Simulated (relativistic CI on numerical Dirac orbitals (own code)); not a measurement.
**Electric-dipole lines of Es³⁸⁺**

Calculated at this level of theory: Dirac-Coulomb-Breit CI, orbitals from a KLI potential per configuration, QED by a radiative potential, unscaled Slater integrals (own radial code, finite nucleus).

CI space (outside the closed core [Kr]): 4d¹⁰4f¹⁴5s, 4d¹⁰4f¹⁴5p, 4d¹⁰4f¹⁴5d, 4d¹⁰4f¹³5s², 4d¹⁰4f¹⁴5f, 4d¹⁰4f¹³5s5p, 4d¹⁰4f¹⁴5g, 4d¹⁰4f¹³5s5d, 4d¹⁰4f¹⁴6s, 4d⁹4f¹⁴5s², 4d¹⁰4f¹⁴6p, 4d¹⁰4f¹³5s5f, 4d¹⁰4f¹⁴6d, 4d⁹4f¹⁴5s5p, 4d¹⁰4f¹³5s6s, 4d¹⁰4f¹⁴6f, 4d¹⁰4f¹⁴7s. Double excitations out of closed p, d and f shells are left out; levels of such configurations are missing from the list, as are those of other unlisted configurations, and high levels can miss mixing partners.

| λ vac (Å) | Lower | Upper | A (s⁻¹) | E lower (eV) | E upper (eV) |
| --- | --- | --- | --- | --- | --- |
| 26.625 | 4d¹⁰4f¹³5s² ²F°5/2 [5] | 4d⁹4f¹⁴5s² ²D3/2 [79] | 5.60e+12 | 258.363 | 724.031 |
| 26.682 | 4d¹⁰4f¹³5s5p ⁴G5/2 [10] | 4d⁹4f¹⁴5s5p ⁴F°3/2 [135] | 5.40e+12 | 332.106 | 796.788 |
| 26.682 | 4d¹⁰4f¹³5s5p ²G7/2 [12] | 4d⁹4f¹⁴5s5p ²F°5/2 [136] | 4.99e+12 | 338.404 | 803.080 |
| 29.669 | 4d¹⁰4f¹³5s² ²F°7/2 [4] | 4d⁹4f¹⁴5s² ²D5/2 [75] | 4.12e+12 | 240.288 | 658.182 |
| 29.683 | 4d¹⁰4f¹³5s5p ²D5/2 [9] | 4d⁹4f¹⁴5s5p ²P°3/2 [83] | 3.98e+12 | 320.451 | 738.150 |
| 29.722 | 4d¹⁰4f¹³5s5p ²G7/2 [7] | 4d⁹4f¹⁴5s5p ²F°5/2 [82] | 3.63e+12 | 320.093 | 737.237 |
| 29.743 | 4d¹⁰4f¹³5s5p ⁴D7/2 [6] | 4d⁹4f¹⁴5s5p ⁴P°5/2 [80] | 4.08e+12 | 313.798 | 730.651 |
| 29.760 | 4d¹⁰4f¹³5s5p ²G9/2 [8] | 4d⁹4f¹⁴5s5p ²F°7/2 [81] | 3.69e+12 | 320.107 | 736.726 |
| 29.772 | 4d¹⁰4f¹³5s5p ⁴G11/2 [16] | 4d⁹4f¹⁴5s5p ⁴F°9/2 [145] | 2.94e+12 | 435.370 | 851.810 |
| 31.127 | 4d¹⁰4f¹³5s5p ⁴G11/2 [16] | 4d¹⁰4f¹³5s6s ⁴F°9/2 [140] | 2.53e+12 | 435.370 | 833.691 |
| 48.029 | 4d¹⁰4f¹³5s5p ⁴D7/2 [6] | 4d¹⁰4f¹³5s5d ⁴F°7/2 [37] | 1.15e+12 | 313.798 | 571.945 |
| 48.241 | 4d¹⁰4f¹³5s5p ⁴D7/2 [6] | 4d¹⁰4f¹³5s5d ²H°9/2 [35] | 9.72e+11 | 313.798 | 570.811 |
| 48.459 | 4d¹⁰4f¹³5s5p ⁴G5/2 [10] | 4d¹⁰4f¹³5s5d ⁴H°7/2 [42] | 1.32e+12 | 332.106 | 587.957 |
| 48.563 | 4d¹⁰4f¹³5s5p ²G7/2 [7] | 4d¹⁰4f¹³5s5d ²G°7/2 [41] | 9.13e+11 | 320.093 | 575.399 |
| 48.651 | 4d¹⁰4f¹³5s5p ²G7/2 [7] | 4d¹⁰4f¹³5s5d ⁴G°9/2 [40] | 8.03e+11 | 320.093 | 574.936 |
| 48.654 | 4d¹⁰4f¹³5s5p ²G9/2 [8] | 4d¹⁰4f¹³5s5d ⁴G°9/2 [40] | 7.71e+11 | 320.107 | 574.936 |
| 48.817 | 4d¹⁰4f¹³5s5p ⁴D7/2 [6] | 4d¹⁰4f¹³5s5d ⁴P°5/2 [34] | 1.06e+12 | 313.798 | 567.777 |
| 48.844 | 4d¹⁰4f¹³5s5p ²D5/2 [9] | 4d¹⁰4f¹³5s5d ²F°5/2 [39] | 1.25e+12 | 320.451 | 574.290 |
| 49.077 | 4d¹⁰4f¹³5s5p ²G7/2 [12] | 4d¹⁰4f¹³5s5d ²H°9/2 [47] | 1.61e+12 | 338.404 | 591.037 |
| 49.116 | 4d¹⁰4f¹³5s5p ²G9/2 [8] | 4d¹⁰4f¹³5s5d ⁴H°11/2 [38] | 1.65e+12 | 320.107 | 572.538 |
| 49.399 | 4d¹⁰4f¹³5s5p ²D5/2 [9] | 4d¹⁰4f¹³5s5d ²P°3/2 [36] | 1.50e+12 | 320.451 | 571.436 |
| 49.452 | 4d¹⁰4f¹³5s5p ²G7/2 [7] | 4d¹⁰4f¹³5s5d ²H°9/2 [35] | 5.72e+11 | 320.093 | 570.811 |
| 49.720 | 4d¹⁰4f¹⁴5p ²P°1/2 [2] | 4d¹⁰4f¹⁴5d ²D3/2 [11] | 1.58e+12 | 83.665 | 333.027 |
| 58.526 | 4d¹⁰4f¹³5s² ²F°7/2 [4] | 4d¹⁰4f¹³5s5p ²F7/2 [24] | 1.41e+12 | 240.288 | 452.133 |
| 58.557 | 4d¹⁰4f¹³5s² ²F°5/2 [5] | 4d¹⁰4f¹³5s5p ²F5/2 [31] | 1.41e+12 | 258.363 | 470.093 |
| 59.152 | 4d¹⁰4f¹³5s² ²F°5/2 [5] | 4d¹⁰4f¹³5s5p ²G7/2 [30] | 1.33e+12 | 258.363 | 467.965 |
| 59.257 | 4d¹⁰4f¹³5s² ²F°7/2 [4] | 4d¹⁰4f¹³5s5p ²G9/2 [22] | 1.31e+12 | 240.288 | 449.518 |
| 59.447 | 4d¹⁰4f¹³5s² ²F°7/2 [4] | 4d¹⁰4f¹³5s5p ²D5/2 [21] | 1.23e+12 | 240.288 | 448.850 |
| 59.579 | 4d¹⁰4f¹³5s² ²F°5/2 [5] | 4d¹⁰4f¹³5s5p ²D3/2 [29] | 1.25e+12 | 258.363 | 466.464 |
| 60.607 | 4d¹⁰4f¹⁴5s ²S1/2 [1] | 4d¹⁰4f¹⁴5p ²P°3/2 [3] | 8.76e+11 | 0.000 | 204.571 |
| 68.645 | 4d¹⁰4f¹³5s5d ⁴H°7/2 [42] | 4d¹⁰4f¹³5s5f ⁴I9/2 [112] | 8.78e+11 | 587.957 | 768.574 |
| 68.675 | 4d¹⁰4f¹³5s5d ²H°9/2 [35] | 4d¹⁰4f¹³5s5f ²I11/2 [87] | 8.59e+11 | 570.811 | 751.348 |
| 69.117 | 4d¹⁰4f¹³5s5d ²H°9/2 [47] | 4d¹⁰4f¹³5s5f ⁴I11/2 [116] | 8.25e+11 | 591.037 | 770.421 |
| 69.118 | 4d¹⁰4f¹⁴5d ²D3/2 [11] | 4d¹⁰4f¹⁴5f ²F°5/2 [32] | 8.72e+11 | 333.027 | 512.409 |
| 69.198 | 4d¹⁰4f¹³5s5d ⁴H°11/2 [38] | 4d¹⁰4f¹³5s5f ⁴I13/2 [88] | 8.68e+11 | 572.538 | 751.711 |
| 75.526 | 4d¹⁰4f¹³5s5d ⁴H°13/2 [48] | 4d¹⁰4f¹³5s5f ⁴I15/2 [96] | 7.55e+11 | 591.489 | 755.649 |
| 75.531 | 4d¹⁰4f¹³5s5d ²H°11/2 [65] | 4d¹⁰4f¹³5s5f ²I13/2 [124] | 7.54e+11 | 611.156 | 775.305 |
| 76.204 | 4d¹⁰4f¹⁴5d ²D5/2 [15] | 4d¹⁰4f¹⁴5f ²F°7/2 [33] | 7.47e+11 | 355.507 | 518.207 |
| 79.281 | 4d¹⁰4f¹³5s5p ⁴F7/2 [28] | 4d¹⁰4f¹³5s5d ⁴G°9/2 [68] | 4.73e+11 | 456.797 | 613.182 |
| 79.319 | 4d¹⁰4f¹³5s5p ⁴F9/2 [20] | 4d¹⁰4f¹³5s5d ⁴G°11/2 [54] | 4.57e+11 | 438.672 | 594.983 |
| 79.417 | 4d¹⁰4f¹³5s5p ⁴G11/2 [16] | 4d¹⁰4f¹³5s5d ⁴H°13/2 [48] | 5.70e+11 | 435.370 | 591.489 |
| 79.455 | 4d¹⁰4f¹³5s5p ²G9/2 [26] | 4d¹⁰4f¹³5s5d ²H°11/2 [65] | 5.65e+11 | 455.112 | 611.156 |
| 82.144 | 4d¹⁰4f¹⁴5p ²P°3/2 [3] | 4d¹⁰4f¹⁴5d ²D5/2 [15] | 5.22e+11 | 204.571 | 355.507 |
| 83.536 | 4d¹⁰4f¹³5s5p ²G9/2 [22] | 4d¹⁰4f¹³5s5d ²H°11/2 [58] | 4.41e+11 | 449.518 | 597.938 |
| 85.436 | 4d¹⁰4f¹⁴5f ²F°7/2 [33] | 4d¹⁰4f¹⁴5g ²G9/2 [77] | 5.07e+11 | 518.207 | 663.326 |

Terms are leading LS components. Brackets give the number of a level in order of energy, since labels repeat. The list gives strong lines, with weight on those to low levels, without lines whose two gauges differ by over a factor of 2.5. Levels whose partners in the same complex of configurations lie outside the list can be far off, and so can their lines. Rates are taken at the computed energies, electric ones in the length gauge.

At this charge energies of transitions that change n are usually good to better than 1 %, and those within a shell (Δn = 0) to a few per cent.

LS names give the leading component of a level, which can be under half, so a name can repeat, a term be missing and a line seem to break the LS rules.

Timing: the run behind this took 1.1 s on one thread of Arm Neoverse V2. The host was shared with other jobs.
